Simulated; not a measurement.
Values are calculated unless marked as measured or tabulated.
All-electron atom: the fermium ion Fm80+ in [Ar] 3d2 (the NIST ground configuration).

Level of theory: scalar-relativistic Kohn-Sham, PBE, spin-polarised, spherical densities, finite nucleus; open shells are filled with parallel spins first (spin-orbit coupling, left out, can overturn this in heavy ions); Fermi nuclear charge, rms radius 5.89 fm (estimated from 0.836 A^(1/3) + 0.57 fm) (a radial shooting solver on a logarithmic mesh with Libxc functionals).

Energy parts (hartree):
part                       energy
total                 -26743.1946
kinetic                34196.5733
electron-nucleus      -63169.5634
Hartree                 2514.0645
exchange-correlation    -284.2690

Orbitals (lengths in bohr, moments of r in powers of bohr):
orbital  occ.  eigenvalue (hartree)      <r>
1s up       1             -5499.121  0.01200
1s down     1             -5499.115  0.01200
2s up       1             -1266.554  0.05004
2s down     1             -1266.025  0.05002
2p up       3             -1068.365  0.04772
2p down     3             -1067.889  0.04770
3s up       1             -489.6853   0.1244
3s down     1             -488.9480   0.1245
3p up       3             -433.6374   0.1282
3p down     3             -432.9388   0.1283
3d up       2             -397.6290   0.1153
3d down     0             -396.7423   0.1154

The highest occupied level is 3d up at -10820.0 eV. The spin density at the nucleus is -260.1 e/bohr^3 (1s -36.2, 2s -793.0, 3s 569.1).

The run behind this took 0.14 s of wall time on one thread (processor not recorded).
